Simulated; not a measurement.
Reaction R1 → P1, each structure at its B3LYP-D3(BJ)/def2-TZVP stationary point, reached from a drawn start; harmonic modes at that level show minima.
R1, FH7OSn2 (SMILES F.[SnH3][O][SnH3]) (charge 0, multiplicity 1):
```xyz
11

O      0.115    -0.257    -0.170
Sn    -1.826    -0.372     0.260
H     -2.124    -2.032     0.486
H     -2.651     0.299    -1.076
H     -2.039     0.558     1.681
Sn     1.482     1.129     0.249
H      0.610     2.585     0.467
H      2.510     1.153    -1.108
H      2.253     0.620     1.685
H      0.665    -1.468    -0.985
F      1.005    -2.215    -1.488
```
P1, FH7OSn2 (SMILES [F][SnH3].[OH][SnH3]) (charge 0, multiplicity 1):
```xyz
11

Sn    -1.55271    -0.58715     1.40898
H     -0.98755    -1.70704     0.25722
H     -2.56468     0.65970     0.85651
H     -2.20312    -1.38826     2.77933
F      0.02397     0.24716     2.23426
Sn     1.43475     0.28993    -1.67861
H      2.74867     1.38096    -1.76787
H      0.51332     0.23330    -3.11035
H      1.93122    -1.26117    -1.15327
O      0.13397     1.00493    -0.35251
H      0.52214     1.12743     0.52630
```

P less R. No zero-point or thermal terms; no spin–orbit coupling. One arrangement of each flexible species, with no search for the lowest. No counterpoise correction.

Cores are frozen in the correlated methods. In cc and def2 sets filled d and f shells under p-block atoms count as core.

Codes used: unnamed code (Gaussian basis) for Hartree–Fock, density functionals and correlated methods. No computed number here is a measurement. Elements past Kr take the def2 small-core potentials, without spin–orbit coupling.

Total energies in hartree:

```json
[
 {"structure": "R1", "PBE/def2-TZVPPD": "-607.757071", "PBE0/def2-TZVPPD": "-607.780723", "CCSD(T)/def2-TZVPPD": "-605.976425"},
 {"structure": "P1", "PBE/def2-TZVPPD": "-607.761077", "PBE0/def2-TZVPPD": "-607.784145", "CCSD(T)/def2-TZVPPD": "-605.980474"}
]
```

Q: Work out the reaction energy at each level in kcal/mol (1 hartree = 627.50947 kcal/mol), and say how far PBE/def2-TZVPPD lies from CCSD(T)/def2-TZVPPD.

A: 
- PBE/def2-TZVPPD: (-607.761077) − (-607.757071) = -0.004006 hartree = -2.51 kcal/mol
- PBE0/def2-TZVPPD: (-607.784145) − (-607.780723) = -0.003422 hartree = -2.15 kcal/mol
- CCSD(T)/def2-TZVPPD: (-605.980474) − (-605.976425) = -0.004049 hartree = -2.54 kcal/mol
PBE/def2-TZVPPD less CCSD(T)/def2-TZVPPD: 0.03 kcal/mol. CCSD(T)/def2-TZVPPD is the level counted from, the highest shown, and no exact or measured value.

The program is an electronic-structure code.
